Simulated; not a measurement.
Results at the PBE0-D4/def2-TZVP geometry: LUMO energy (PBE0/def2-TZVPP) -2.14 eV; HOMO–LUMO gap (PBE/def2-TZVPP) 3.71 eV; size of the dipole moment (ωB97M-V/def2-TZVPP) 1.65 D.

Each molecule was computed in one conformer, which needn't be the lowest.

Problem. Which molecule gave them?
A. `[SH][Ge][SH]`
B. `CC(C)(C)[O][Ge][Cl]`
C. `[CH3][GeH]`
D. `[OH][Ge][SH]`

Solution. B. The others give `[SH][Ge][SH]`: -2.34, 3.25, 1.35; `[OH][Ge][SH]`: -1.99, 3.58, 0.89; `[CH3][GeH]`: -2.54, 1.95, 0.68.

Wall-clock times of runs on species here: PBE0-D4/def2-TZVP vibrational analysis (3 runs), 30 s to 2.3 min each. They ran on 2 to 4 threads of AMD EPYC 7R13 (where recorded), plus one NVIDIA H100 GPU for one of the runs. Some shared hosts and GPUs; development build.
